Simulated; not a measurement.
Values are calculated unless marked as measured or tabulated.
Species: Mt. Configuration: [Rn] 5f14 6d7 7s2 (a chosen configuration; the ground configuration is not known). Code: a radial shooting solver on a logarithmic mesh with Libxc functionals. Model: Dirac Kohn-Sham, PBE, spin-unpolarised, spherical densities, point nucleus; open shells fill j = l - 1/2 first.

Radial electron density D(r) = 4 pi r^2 rho(r):

```
   r/bohr * D(r) (the largest magnitude, 220, reaches the edge; | marks zero)
0.0004619 |      *
0.0006412 |         *
 0.000883 |             *
 0.001226 |                   *
 0.001688 |                         *
 0.002343 |                                 *
 0.003227 |                                        *
  0.00448 |                                              *
 0.006169 |                                               *
 0.008564 |                                             *
  0.01179 |                                        *
  0.01637 |                                        *
  0.02255 |                                                *
   0.0313 |                                                      *
  0.04345 |                                                 *
  0.05983 |                                             *
  0.08306 |                                                     *
   0.1144 |                                                 *
   0.1588 |                                     *
   0.2187 |                                          *
   0.3035 |                            *
    0.418 |                *
   0.5803 |                *
   0.7991 |         *
    1.109 |    *
    1.528 |  *
    2.121 |*
    2.944 *
    4.054 *
    5.628 *
    7.751 *
```

D(r) has 5 maxima, at r = 0.00593, 0.0321, 0.0929, 0.220, 0.507 bohr, and minima at 0.0140, 0.0566, 0.160, 0.439 bohr, inside which lie 2.21, 10.60, 30.27, 63.67 electrons.

Timing: the run behind this needed 0.31 s (wall time) on one thread (processor not recorded).
